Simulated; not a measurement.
Values are calculated unless marked as measured or tabulated.
All-electron atom: No XVII in [Rn] (not the ground configuration). Code: a radial shooting solver on a logarithmic mesh with Libxc functionals. Model: Dirac Kohn-Sham, BLYP, spin-unpolarised, spherical densities, finite nucleus; Fermi nuclear charge, rms radius 5.9 fm (estimated from 0.836 A^(1/3) + 0.57 fm).

Unscreened Slater integrals over Kohn-Sham orbitals (hartree). Large and small components are both included. Empty in this configuration: 5f5/2.

\begin{tabular}{lr}
integral & value \\ \hline
F0(6p3/2,6p3/2) & 0.76374 \\
F2(6p3/2,6p3/2) & 0.41896 \\
F0(6p3/2,6p1/2) & 0.80096 \\
G2(6p3/2,6p1/2) & 0.40051 \\
F0(6p3/2,6s1/2) & 0.81500 \\
G1(6p3/2,6s1/2) & 0.48480 \\
F0(6p3/2,5d5/2) & 0.90519 \\
F2(6p3/2,5d5/2) & 0.34381 \\
G1(6p3/2,5d5/2) & 0.093312 \\
G3(6p3/2,5d5/2) & 0.096228 \\
F0(6p3/2,5f5/2) & 0.88221 \\
F2(6p3/2,5f5/2) & 0.36991 \\
G2(6p3/2,5f5/2) & 0.14932 \\
G4(6p3/2,5f5/2) & 0.12885 \\
F0(6p1/2,6p1/2) & 0.84867 \\
F0(6p1/2,6s1/2) & 0.86691 \\
G1(6p1/2,6s1/2) & 0.60325 \\
F0(6p1/2,5d5/2) & 0.98375 \\
G3(6p1/2,5d5/2) & 0.14467 \\
F0(6p1/2,5f5/2) & 0.95450 \\
G2(6p1/2,5f5/2) & 0.23206 \\
F0(6s1/2,6s1/2) & 0.88695 \\
F0(6s1/2,5d5/2) & 1.0169 \\
G2(6s1/2,5d5/2) & 0.18519 \\
F0(6s1/2,5f5/2) & 0.98456 \\
G3(6s1/2,5f5/2) & 0.23573 \\
F0(5d5/2,5d5/2) & 1.3184 \\
F2(5d5/2,5d5/2) & 0.69907 \\
F4(5d5/2,5d5/2) & 0.48141 \\
F0(5d5/2,5f5/2) & 1.2389 \\
F2(5d5/2,5f5/2) & 0.64160 \\
F4(5d5/2,5f5/2) & 0.43478 \\
G1(5d5/2,5f5/2) & 0.79641 \\
G3(5d5/2,5f5/2) & 0.50715 \\
G5(5d5/2,5f5/2) & 0.36831 \\
F0(5f5/2,5f5/2) & 1.1743 \\
F2(5f5/2,5f5/2) & 0.60986 \\
F4(5f5/2,5f5/2) & 0.41266 \\
\end{tabular}

Time and hardware: the run behind this took 0.24 s on one thread (processor not recorded).
